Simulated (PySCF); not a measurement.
**Mayer bond orders and bond lengths**

C₃H₅BF₃N.
Numbering: `[BH3-:1][N+:2]#[C:3][CH2:4][C:5]([F:6])([F:7])[F:8]` (hydrogens: H9, H10, H11 on B1; H12, H13 on C4)

Cartesian coordinates in Å at the PBE0-D3(BJ)/def2-SVP level; atoms count from 1:
```
atom  x, y, z in Å
B1     2.6439    0.6192    0.7671
N2     1.2829    0.0965    0.3155
C3     0.2658   -0.3127   -0.0329
C4    -1.0034   -0.8487   -0.4834
C5    -2.1867    0.0645   -0.1847
F6    -3.2978   -0.5007   -0.6472
F7    -2.3250    0.2577    1.1211
F8    -2.0388    1.2462   -0.7712
H9     3.3124    0.7155   -0.2529
H10    2.4262    1.6981    1.2991
H11    3.0751   -0.2193    1.5464
H12   -0.9650   -1.0151   -1.5711
H13   -1.1860   -1.8193    0.0033
```

Bond orders from the PBE0/pcSseg-1 density (PySCF). Isolated species at its PBE0-D3(BJ)/def2-SVP geometry, gas phase.

(1) How far do the computed orders between heavy atoms stray from the drawn ones?

(2) Set the Mayer orders of the bonds beside their lengths.

(3) Sum the orders of all bonds at each heavy atom with more than one neighbour and set the sums beside the valence in the SMILES.

Results:

(1) The largest departure is 0.391, at N2–C3 (drawn triple, 2.609). Drawn single, order below 0.88: B1–N2 (0.718). Drawn double or triple, more than 0.30 short of the drawn order: N2–C3 (2.609). The SMILES, with its formal charges, is one Lewis structure only.

(2) 
| bond | drawn as | length (Å) | Mayer order |
| --- | --- | --- | --- |
| B1–N2 | single | 1.526 | 0.718 |
| N2–C3 | triple | 1.150 | 2.609 |
| C3–C4 | single | 1.450 | 0.992 |
| C4–C5 | single | 1.524 | 0.998 |
| C5–F6 | single | 1.330 | 1.014 |
| C5–F7 | single | 1.327 | 1.032 |
| C5–F8 | single | 1.328 | 1.032 |
| B1–H9 | single | 1.223 | 0.933 |
| B1–H10 | single | 1.222 | 0.933 |
| B1–H11 | single | 1.223 | 0.933 |
| C4–H12 | single | 1.101 | 0.905 |
| C4–H13 | single | 1.101 | 0.905 |

(3) B1 3.517 (drawn 4), N2 3.327 (drawn 4), C3 3.601 (drawn 4), C4 3.800 (drawn 4), C5 4.076 (drawn 4). Orders between atoms that aren't bonded are not in these sums.

For a closed shell the Mayer order of atoms A and B is Σ (PS)μν (PS)νμ over the basis functions μ on A and ν on B, with P the density and S the overlap matrix.

The run behind these numbers computed NMR shieldings as well. The run took 25 s of wall time on an Arm Neoverse N1 with one thread, no GPU, shared host with 64 logical CPUs at a one-minute load of 14, and the process peaked at 0.94 GiB of memory.
